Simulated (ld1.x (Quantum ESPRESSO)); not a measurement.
**Building the PAW potential for Pb (PBE, non-relativistic).**

ld1.x (Quantum ESPRESSO) 7.5 was run on this input:

```
&input
   title='Pb', zed=82., rel=0, dft='PBE', iswitch=3,
   config='[Xe] 4f14 5d10 6s2 6p2',
   nld=3, rlderiv=2.00, eminld=-4.0, emaxld=5.0, deld=0.02
 /
 &inputp
   pseudotype=3, lpaw=.true., tm=.true., lloc=-2, rcloc=1.20,
   nlcc=.true., rcore=0.95,
   which_augfun='PSQ', rmatch_augfun_nc=.true.,
   file_pseudopw='Pb.UPF', file_wfcaegen='ae.wfc', file_wfcncgen='nc.wfc', file_beta='beta', file_chi='chi', file_wfcusgen='us.wfc'
 /
6
6S  1  0   2.00   0.00  1.40  1.85  0.0
6S  1  0   0.00  -0.05  1.40  1.85  0.0
6P  2  1   2.00   0.00  1.15  1.25  0.0
6P  2  1   0.00   1.15  1.15  1.25  0.0
5D  3  2  10.00   0.00  1.55  1.80  0.0
5D  3  2   0.00   0.90  1.55  1.80  0.0
 &test
   configts(1)='5d10 6s2 6p2'
 /
```

Command:

```bash
ld1.x < Pb.in > Pb.out
```

The program printed (shortened: banner, matrices, multipoles, cross overlaps and the repeated all-electron block are left out):

```
[... start of the log left out ...]
     s(6P/6P) =  1.000000  <r> =   3.4232  <r2> =   13.6175  r(max) =   2.7340

     ------------------------ End of All-electron run ------------------------

     --------------------- Generating PAW atomic setup --------------------

      Generating local potential from pseudized AE potential:
      Matching radius rcloc =   1.2000
      Enforcing V''(0)=0 (lloc=-2)

      Local pseudo, rcloc= 1.213 Estimated cut-off energy=    21.65 Ry

      Computing core charge for nlcc:

       r > 0.96 : true rho core
       r < 0.96 : rho core = a sin(br)/r    a=  22.05  b=   2.55

      Integrated core pseudo-charge :  13.11
      Wfc-us  6S rcutus= 1.856  Estimated cut-off energy=    34.64 Ry
      Wfc-us  6S rcutus= 1.856  Estimated cut-off energy=    12.35 Ry
      Wfc-us  6P rcutus= 1.244  Estimated cut-off energy=    78.31 Ry
      Wfc-us  6P rcutus= 1.244  Estimated cut-off energy=    84.80 Ry
      Wfc-us  5D rcutus= 1.810  Estimated cut-off energy=    36.46 Ry
      Wfc-us  5D rcutus= 1.810  Estimated cut-off energy=    62.21 Ry

     Required augmentation: PSQ   radius:    1.850000

     Q pseudized with Bessel functions
     Expected ecutrho=     276.4641 due to l1=  2   l2=  2

 %%%%%%%%%%%%%%%%%%%%%%%%%%%%%%%%%%%%%%%%%%%%%%%%%%%%%%%%%%%%%%%%%%%%%%%%%%%%%%
     Error in routine new_paw_hamiltonian (1):
     negative rho
 %%%%%%%%%%%%%%%%%%%%%%%%%%%%%%%%%%%%%%%%%%%%%%%%%%%%%%%%%%%%%%%%%%%%%%%%%%%%%%

     stopping ...
```

The run stopped because the spherical valence density built from the smooth waves and the augmentation charge turned negative at some radius.

The run took about 0.65 s on one core of a shared server CPU.
